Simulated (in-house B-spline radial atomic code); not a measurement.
A run on neutral protactinium that did not converge. Method: Dirac-Kohn-Sham BHandHLYP, spherical fractional occupations, Fermi nucleus of rms radius 5.69952 fm; computed with a B-spline radial code for spherical atoms.

Command:
```bash
python run_scf.py task.json out
```
Settings (nuclear radius in fm, mass in u):
```
Z                91
configuration    [Rn] 5f2 6d1 7s2
hamiltonian      dirac
method           bhandhlyp
spin_polarised   False
nucleus          fermi
rms_radius       5.69952
atomic_mass      231.03588
speed_of_light   137.035999084
```

First and last ten iterations of the last attempt (damped for 15 steps, keeping 80 % of the old Fock matrix, then DIIS):
```
 iter        energy (Eh)    residual
    1      -27279.317894    1.50e+00
    2      -27281.640709    1.69e-01
    3      -27282.294377    1.17e-01
    4      -27282.666053    7.90e-02
    5      -27282.873266    5.35e-02
    6      -27282.986357    3.95e-02
    7      -27283.046662    3.00e-02
    8      -27283.078032    2.27e-02
    9      -27283.093949    1.73e-02
   10      -27283.101854    1.32e-02
  111      -27283.110334    4.84e-05
  112      -27283.110332    1.02e-04
  113      -27283.110332    9.70e-05
  114      -27283.110333    6.58e-05
  115      -27283.110334    4.18e-05
  116      -27283.110334    2.25e-05
  117      -27283.110333    1.76e-05
  118      -27283.110334    5.86e-06
  119      -27283.110333    8.44e-05
  120      -27283.110325    2.31e-04
 not converged after 120 iterations
```

The smallest residual met was 5.9e-06; the threshold is about 9e-07. Over the last five steps the energy moves by less than 2e-05 hartree, but the orbitals didn't meet the threshold. Cost of the run: 47 s on 1 thread of Arm Neoverse V1, on a shared host.
